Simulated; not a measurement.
Question: Bk57+, 40 electrons, occupied as [Kr] 4d4. Calculated with a radial shooting solver on a logarithmic mesh with Libxc functionals: Dirac Kohn-Sham, exchange-only PBE, spin-unpolarised, spherical densities, finite nucleus; open shells fill j = l - 1/2 first; Fermi nuclear charge, rms radius 5.82 fm (estimated from 0.836 A^(1/3) + 0.57 fm). Some entries of the table are withheld. Estimate them.

orbital  occ.  eigenvalue (eV)  <r> (bohr)  r(max) (bohr)
1s1/2       2        -134864.6     0.01261       0.007362
2s1/2       2        -28262.42     0.05200        0.04471
2p1/2       2        -27446.79     0.04174        0.03137
2p3/2       4        -22446.14     0.05265        0.04097
3s1/2       2        -9503.178      0.1344         0.1259
3p1/2       2              (1)      0.1256         0.1161
3p3/2       4              (2)      0.1443         0.1345
3d3/2       4              (3)      0.1238            (4)
3d5/2       6              (5)      0.1292            (6)
4s1/2       2        -4407.319      0.2717         0.2683
4p1/2       2        -4240.831      0.2665            (7)
4p3/2       4        -3844.150      0.2942            (8)
4d3/2       4        -3591.546      0.2809         0.2745
4d5/2       0        -3512.438      0.2883         0.2822

Answer: 
(1) 3p1/2 eigenvalue (eV): -9134.532
(2) 3p3/2 eigenvalue (eV): -7934.657
(3) 3d3/2 eigenvalue (eV): -7365.748
(4) 3d3/2 r(max) (bohr): 0.1029
(5) 3d5/2 eigenvalue (eV): -7127.848
(6) 3d5/2 r(max) (bohr): 0.1077
(7) 4p1/2 r(max) (bohr): 0.2624
(8) 4p3/2 r(max) (bohr): 0.2918

Run time: the calculation behind this took 0.1 s (wall time) on one thread (processor not recorded).
